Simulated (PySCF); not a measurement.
PySCF input (HF/def2-TZVPD):

```python
from pyscf import gto, scf, dft

mol = gto.M(
    atom='''
    C    -1.89250856   -0.24898190    0.15829436
    C    -0.77498054   -1.02860056    0.19296365
    C     0.59694303   -0.69797606    0.05745118
    C     1.07104325    0.59258622   -0.15204584
    N     1.47413724    1.67735991   -0.32843774
    H    -1.83610857    0.82274702    0.00639728
    H    -2.87552666   -0.68570982    0.28302589
    H    -0.94699913   -2.09498305    0.35168856
    H     1.33669064   -1.48573980    0.11797233
    ''',
    basis='def2-tzvpd',
    charge=-1,
    spin=0,
    verbose=4,
)

mf = scf.RHF(mol).density_fit(auxbasis='def2-universal-jkfit')
mf.conv_tol = 1e-9
mf.max_cycle = 100
mf.max_memory = 1500
mf.kernel()
if not mf.converged:
    mf = mf.newton()
    mf.kernel(mf.make_rdm1())
mf.analyze()
```

Output:

```
PySCF version 2.14.0

[INPUT] verbose = 4
[INPUT] num. atoms = 9
[INPUT] num. electrons = 36
[INPUT] charge = -1
[INPUT] spin (= nelec alpha-beta = 2S) = 0
[INPUT] symmetry False subgroup None
[INPUT] Mole.unit = angstrom
[INPUT] Symbol           X                Y                Z      unit          X                Y                Z       unit  Magmom
[INPUT]  1 C     -1.892508560000  -0.248981900000   0.158294360000 AA   -3.576322866795  -0.470507600974   0.299132987463 Bohr   0.0
[INPUT]  2 C     -0.774980540000  -1.028600560000   0.192963650000 AA   -1.464500972468  -1.943773349974   0.364648450496 Bohr   0.0
[INPUT]  3 C      0.596943030000  -0.697976060000   0.057451180000 AA    1.128058838668  -1.318983594903   0.108566995733 Bohr   0.0
[INPUT]  4 C      1.071043250000   0.592586220000  -0.152045840000 AA    2.023978410064   1.119825660991  -0.287324995979 Bohr   0.0
[INPUT]  5 N      1.474137240000   1.677359910000  -0.328437740000 AA    2.785715653622   3.169750842225  -0.620657377571 Bohr   0.0
[INPUT]  6 H     -1.836108570000   0.822747020000   0.006397280000 AA   -3.469742332267   1.554766537602   0.012089107142 Bohr   0.0
[INPUT]  7 H     -2.875526660000  -0.685709820000   0.283025890000 AA   -5.433957851285  -1.295803760725   0.534841418261 Bohr   0.0
[INPUT]  8 H     -0.946999130000  -2.094983050000   0.351688560000 AA   -1.789568995901  -3.958944200106   0.664595059543 Bohr   0.0
[INPUT]  9 H      1.336690640000  -1.485739800000   0.117972330000 AA    2.525979222870  -2.807641314366   0.222935393977 Bohr   0.0

nuclear repulsion = 133.42315105132
number of shells = 85
number of NR pGTOs = 304
number of NR cGTOs = 221
basis = def2-tzvpd
ecp = {}

******** <class 'pyscf.df.df_jk.DFRHF'> ********
method = DFRHF
initial guess = minao
damping factor = 0
level_shift factor = 0
DIIS = <class 'pyscf.scf.diis.CDIIS'>
diis_start_cycle = 1
diis_space = 8
diis_damp = 0
SCF conv_tol = 1e-09
SCF conv_tol_grad = None
SCF max_cycles = 100
direct_scf = False
Set gradient conv threshold to 3.16228e-05
Initial guess from minao.
******** <class 'pyscf.df.df.DF'> ********
auxbasis = def2-universal-jkfit
init E= -209.089919327826
  HOMO = -0.141528244570331  LUMO = 0.053811414518293  gap/eV = 5.31546
cycle= 1 E= -208.20512833366  delta_E= 0.885  |g|= 0.495  |ddm|= 2.79
  HOMO = -0.0533722990771039  LUMO = 0.191727323809897  gap/eV = 6.66950
cycle= 2 E= -208.258128858164  delta_E= -0.053  |g|= 0.365  |ddm|= 1.01
  HOMO = -0.0583802386162162  LUMO = 0.19914171985509  gap/eV = 7.00753
cycle= 3 E= -208.285728311264  delta_E= -0.0276  |g|= 0.084  |ddm|= 0.382
  HOMO = -0.0717501281228436  LUMO = 0.200329173791851  gap/eV = 7.40365
cycle= 4 E= -208.288373638072  delta_E= -0.00265  |g|= 0.0217  |ddm|= 0.184
  HOMO = -0.067411627971353  LUMO = 0.200253339108816  gap/eV = 7.28353
cycle= 5 E= -208.288562722974  delta_E= -0.000189  |g|= 0.00666  |ddm|= 0.0434
  HOMO = -0.0685427212056666  LUMO = 0.200117311556288  gap/eV = 7.31061
cycle= 6 E= -208.28860194236  delta_E= -3.92e-05  |g|= 0.00277  |ddm|= 0.0231
  HOMO = -0.0685847962407564  LUMO = 0.200220216459294  gap/eV = 7.31456
cycle= 7 E= -208.288610039215  delta_E= -8.1e-06  |g|= 0.00117  |ddm|= 0.00892
  HOMO = -0.0687143676140778  LUMO = 0.200210298980202  gap/eV = 7.31781
[...]
cycle= 12 E= -208.288611845455  delta_E= -7.85e-10  |g|= 1.36e-05  |ddm|= 0.000131
  HOMO = -0.0687761120563337  LUMO = 0.200203846255332  gap/eV = 7.31932
Extra cycle  E= -208.288611845562  delta_E= -1.07e-10  |g|= 6.84e-06  |ddm|= 4.13e-05
converged SCF energy = -208.288611845562
**** SCF Summaries ****
Total Energy =                        -208.288611845562428
Nuclear Repulsion Energy =             133.423151051320218
One-electron Energy =                 -552.127998995133794
Two-electron Energy =                  210.416236098251147
Two-electron Coulomb Energy =          239.316497007009076
DFT Exchange-Correlation Energy =      -28.900260908757929
HOMO-LUMO gap [eV] =                     7.319317477262235
**** MO energy ****
MO #1   energy= -15.3501944110305  occ= 2
MO #2   energy= -11.0759790874463  occ= 2
MO #3   energy= -11.0741396447494  occ= 2
MO #4   energy= -11.0187136260947  occ= 2
MO #5   energy= -11.0185713283955  occ= 2
MO #6   energy= -1.0049294886983   occ= 2
MO #7   energy= -0.884389028847195 occ= 2
MO #8   energy= -0.759345180628642 occ= 2
MO #9   energy= -0.610037477437892 occ= 2
MO #10  energy= -0.473119760002484 occ= 2
MO #11  energy= -0.457237328154306 occ= 2
MO #12  energy= -0.377306453460811 occ= 2
MO #13  energy= -0.355732901715714 occ= 2
MO #14  energy= -0.326530702589704 occ= 2
MO #15  energy= -0.317020187089295 occ= 2
MO #16  energy= -0.25243593772377  occ= 2
MO #17  energy= -0.223303955559095 occ= 2
MO #18  energy= -0.0687761120563337 occ= 2
MO #19  energy= 0.200203846255332  occ= 0
MO #20  energy= 0.212264905867515  occ= 0
MO #21  energy= 0.221673405588923  occ= 0
MO #22  energy= 0.250701464766539  occ= 0
MO #23  energy= 0.290360372968932  occ= 0
MO #24  energy= 0.299192633263841  occ= 0
MO #25  energy= 0.307506300290481  occ= 0
MO #26  energy= 0.33257833578935   occ= 0
MO #27  energy= 0.350889228091302  occ= 0
MO #28  energy= 0.354861160016462  occ= 0
MO #29  energy= 0.361251026469044  occ= 0
MO #30  energy= 0.372152942069138  occ= 0
MO #31  energy= 0.378590795255239  occ= 0
MO #32  energy= 0.400433558089512  occ= 0
MO #33  energy= 0.400500096618514  occ= 0
MO #34  energy= 0.425391552031642  occ= 0
MO #35  energy= 0.428324436882745  occ= 0
MO #36  energy= 0.431785896687063  occ= 0
MO #37  energy= 0.439865225373417  occ= 0
MO #38  energy= 0.45035780291112   occ= 0
MO #39  energy= 0.462245777678068  occ= 0
MO #40  energy= 0.476932946457343  occ= 0
MO #41  energy= 0.4889752176234    occ= 0
MO #42  energy= 0.512199459618384  occ= 0
MO #43  energy= 0.517225789395109  occ= 0
MO #44  energy= 0.518120366214034  occ= 0
MO #45  energy= 0.525514926456249  occ= 0
MO #46  energy= 0.535386723810606  occ= 0
MO #47  energy= 0.573423958867641  occ= 0
MO #48  energy= 0.580062562823529  occ= 0
MO #49  energy= 0.582922484205354  occ= 0
MO #50  energy= 0.590331709647179  occ= 0
MO #51  energy= 0.593466973736546  occ= 0
MO #52  energy= 0.601887224685341  occ= 0
MO #53  energy= 0.609924188328372  occ= 0
MO #54  energy= 0.613007160824946  occ= 0
MO #55  energy= 0.636422478590541  occ= 0
MO #56  energy= 0.63759245378379   occ= 0
MO #57  energy= 0.65672936755376   occ= 0
MO #58  energy= 0.656757757090961  occ= 0
MO #59  energy= 0.663058618510878  occ= 0
MO #60  energy= 0.676236444066949  occ= 0
MO #61  energy= 0.694037730662823  occ= 0
MO #62  energy= 0.711867319291121  occ= 0
MO #63  energy= 0.727303517280343  occ= 0
MO #64  energy= 0.734486771243666  occ= 0
MO #65  energy= 0.741236258293698  occ= 0
MO #66  energy= 0.757770640667899  occ= 0
MO #67  energy= 0.775621300350083  occ= 0
MO #68  energy= 0.788144934671654  occ= 0
MO #69  energy= 0.799153764907988  occ= 0
MO #70  energy= 0.802345724106628  occ= 0
MO #71  energy= 0.822142387625336  occ= 0
MO #72  energy= 0.846213360183932  occ= 0
MO #73  energy= 0.851089989249159  occ= 0
MO #74  energy= 0.873874477273421  occ= 0
MO #75  energy= 0.885918243602209  occ= 0
MO #76  energy= 0.902513984903983  occ= 0
MO #77  energy= 0.925153222356482  occ= 0
MO #78  energy= 0.944374693677158  occ= 0
MO #79  energy= 0.953793298570128  occ= 0
MO #80  energy= 0.960589644154541  occ= 0
MO #81  energy= 0.976085520429645  occ= 0
MO #82  energy= 1.01548064998003   occ= 0
MO #83  energy= 1.02848247685155   occ= 0
MO #84  energy= 1.03316560665279   occ= 0
MO #85  energy= 1.05428556496678   occ= 0
MO #86  energy= 1.07338596220288   occ= 0
MO #87  energy= 1.0894862697969    occ= 0
MO #88  energy= 1.08997985815507   occ= 0
MO #89  energy= 1.0964524255598    occ= 0
MO #90  energy= 1.14242465505683   occ= 0
MO #91  energy= 1.14895861663171   occ= 0
MO #92  energy= 1.15465995500556   occ= 0
MO #93  energy= 1.20891547108605   occ= 0
MO #94  energy= 1.22554430800461   occ= 0
MO #95  energy= 1.22826341064458   occ= 0
MO #96  energy= 1.25089118571293   occ= 0
MO #97  energy= 1.27038995006412   occ= 0
MO #98  energy= 1.33880157696138   occ= 0
MO #99  energy= 1.35932069767466   occ= 0
MO #100 energy= 1.38433570402363   occ= 0
MO #101 energy= 1.4082217871326    occ= 0
MO #102 energy= 1.41512018198792   occ= 0
MO #103 energy= 1.44535899089676   occ= 0
MO #104 energy= 1.53819431274445   occ= 0
MO #105 energy= 1.55690027254479   occ= 0
MO #106 energy= 1.63355199748932   occ= 0
MO #107 energy= 1.6379921017644    occ= 0
```
